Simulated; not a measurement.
Q: Calculated with a radial shooting solver on a logarithmic mesh with Libxc functionals: scalar-relativistic Kohn-Sham, LDA (Slater exchange, VWN5 correlation), spin-polarised, spherical densities, finite nucleus; open shells are filled with parallel spins first (spin-orbit coupling, left out, can overturn this in heavy ions); Fermi nuclear charge, rms radius of each element as measured or else 0.836 A^(1/3) + 0.57 fm. Response by self-consistent Sternheimer equations with the Hartree and adiabatic LDA kernel, the relativistic mass of each level held fixed and spin-orbit coupling left out. For heavy and open-shell atoms this level of theory can miss by tens of per cent. Rank Sb, Re3+, Te, Ca, C2+, Np+, Ru, Si (NIST ground configurations) by static dipole polarisability, largest first.

A: Ca 146.5, Np+ 64.61, Ru 56.32, Sb 47.25, Si 41.88, Te 40.68, Re3+ 7.455, C2+ 4.249 bohr^3.

Run times: 8 timed runs behind this needed 0.2 to 5.8 s of wall time each (median 1.6 s), on one thread (processor not recorded).
